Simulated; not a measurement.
Reactions of Cl2GeH4Si, SMILES `Cl[SiH2][GeH2][Cl]`.

Gas-phase electronic energies from the program, PBE0-D4/def2-TZVP geometries. CBS: MP2 limit from def2 TZ/QZ plus the TZ coupled-cluster correction, frozen cores. This one scheme is used for every species, atoms too. For atomizations the MP2-based limit and the directly extrapolated one differ by several kJ/mol either way, and by 10 to 25 for some Ge, Se and Sn compounds, so smaller differences from it don't rank the levels. Functionals use def2-TZVPP. B3LYP here is the variant with VWN-RPA as its local correlation; programs differ in this. No spin–orbit coupling; open shells (•) take unrestricted orbitals. Spin–orbit coupling would lower the free atoms: a little for Cl, Si; clearly for Ge. Bonds to Ge are less sure, by a few kJ/mol each and by 10 to 20 or more in all where they break to atoms, as the def2 sets lack core-valence functions. Scalar relativity is left out up to krypton. Each species was taken in one conformer, which may not be the lowest.

```tsv
reaction	MP2/CBS(def2) (eV)	CCSD/CBS(def2) (eV)	B3LYP-D4 (eV)	ωB97M-V (eV)
`Cl[SiH2][GeH2][Cl]` + H₂ → `Cl[SiH2][GeH3]` + HCl	0.60	0.48	0.55	0.52
`Cl[SiH2][GeH2][Cl]` + `SS` → `SS[SiH2]Cl` + `[Cl][GeH3]`	-0.60	-0.49	-0.48	-0.53
`Cl[SiH2][GeH2][Cl]` + `BN[SiH2][SiH3]` → `BN([SiH2][SiH3])[SiH2]Cl` + `[Cl][GeH3]`	-0.51	-0.44	-0.41	-0.47
`Cl[SiH2][GeH2][Cl]` + SiH₄ → `[SiH3][GeH2][SiH2]Cl` + HCl	0.49	0.48	0.52	0.52
`Cl[SiH2][GeH2][Cl]` → `[Cl][GeH2][Cl]` + `[SiH2]`	3.02	2.78	2.76	2.73
`Cl[SiH2][GeH2][Cl]` + HCl → `[Cl][GeH2][Cl]` + `[SiH3]Cl`	-0.63	-0.59	-0.59	-0.63
`Cl[SiH2][GeH2][Cl]` + CH₃SH → `C[S][GeH2][Cl]` + `[SiH3]Cl`	-0.49	-0.40	-0.39	-0.42
`Cl[SiH2][GeH2][Cl]` + `O[SiH3]` → `[SiH3][O][GeH2][Cl]` + `[SiH3]Cl`	-0.39	-0.37	-0.35	-0.37
`Cl[SiH2][GeH2][Cl]` + CH₄ → `C[SiH2][GeH2][Cl]` + HCl	1.02	0.98	1.00	0.97
`Cl[SiH2][GeH2][Cl]` → 2 Cl• + Ge• + 4 H• + Si•	23.45	23.01	22.94	23.20
```

Task: Give the CCSD(T)/CBS values in the same order. (Best estimate.)

Result: Computed: 0.51, -0.51, -0.45, 0.45, 2.82, -0.58, -0.41, -0.36, 0.97, 23.33 eV.

Largest T1 diagnostic: 0.014, for `[SiH2]`.

Wall times of runs on species here (2 to 15 atoms): PBE0-D4/def2-TZVPP single point (20 runs), 0.05 to 6.5 s each on 2 to 4 threads, plus one NVIDIA H100 GPU for one of the runs; B97M-V/def2-TZVPP single point (18 runs), 0.15 to 12 s each on 2 to 4 threads; CCSD(T)/def2-TZVPP single point (20 runs), 0.1 s to 4 min each on 2 to 4 threads, plus one NVIDIA H100 GPU for one of the runs; PBE0-D4/def2-TZVP vibrational analysis (18 runs), 0.15 s to 3.2 min each on 2 to 4 threads. They ran on various AMD EPYC, Arm Neoverse and Intel Xeon processors (where recorded). Some hosts and some GPUs were shared, so the times are rough. The program was a development build.
